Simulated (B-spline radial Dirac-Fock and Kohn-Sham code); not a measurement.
**Auger decay of the 1s hole in Fr²⁺**

System: the Fr²⁺ ion, [Xe] 4f14 5d10 6s2 6p5.

The run's input, task.json:

```json
{"items": [{
  "Z": 87,
  "q": 2,
  "cfg": [[1, 0, 2], [2, 0, 2], [2, 1, 6], [3, 0, 2], [3, 1, 6], [3, 2, 10], [4, 0, 2], [4, 1, 6], [4, 2, 10], [4, 3, 14], [5, 0, 2], [5, 1, 6], [5, 2, 10], [6, 0, 2], [6, 1, 5]],
  "A": 223,
  "rrms": 5.6951,
  "do": ["binding", "quiet", "decay"],
  "holes": ["K", "L1", "L2", "L3", "M1", "M2", "M3", "M4", "M5", "N1", "N2", "N3", "N4", "N5", "N6", "N7"]
}]}
```

Launch: `python xray_run.py task.json out`

Calculated with a radial atomic solver, using independent-particle rates on relativistic LDA orbitals of the hole state (multipoles up to L = 3, Coulomb Auger matrix elements, transition energies from Dirac-Fock). Kinetic energies are configuration averages from the vacuum level; the two-hole energies are estimated from single-hole states. The rates lack the Breit term, which in heavy atoms raises K-L1L1 and K-L1L2.

```
transition  kinetic energy (eV)  width (meV)  share (%)
    K-L1L1              63535.2          174        9.2
    K-L1L2              64280.8          266       14.1
    K-L2L2              64930.1         20.6        1.1
    K-L1L3              67185.7          171        9.1
    K-L2L3              67866.2          383       20.3
    K-L3L3              70766.0          132        7.0
    K-L1M1              77697.1         70.7        3.8
    K-L1M2              78013.4         61.5        3.3
    K-L2M1              78426.2         43.6        2.3
    K-L1M3              78686.2         41.2        2.2
    K-L2M3              79419.4         77.6        4.1
    K-L1N1              81254.0         18.3        1.0
    K-L3M1              81305.8         27.2        1.4
    K-L3M2              81626.4         68.2        3.6
    K-L3M3              82303.1         54.2        2.9
    K-L2N3              82310.0         19.1        1.0
```

The listed channels hold 86 % of the non-radiative rate. Summed by principal shells, of 1.89 eV in all: KLL 60.9 %, KLM 26.2 %, KLN 6.6 %, KMM 2.7 %, KLO 1.5 %, KMN 1.3 %.
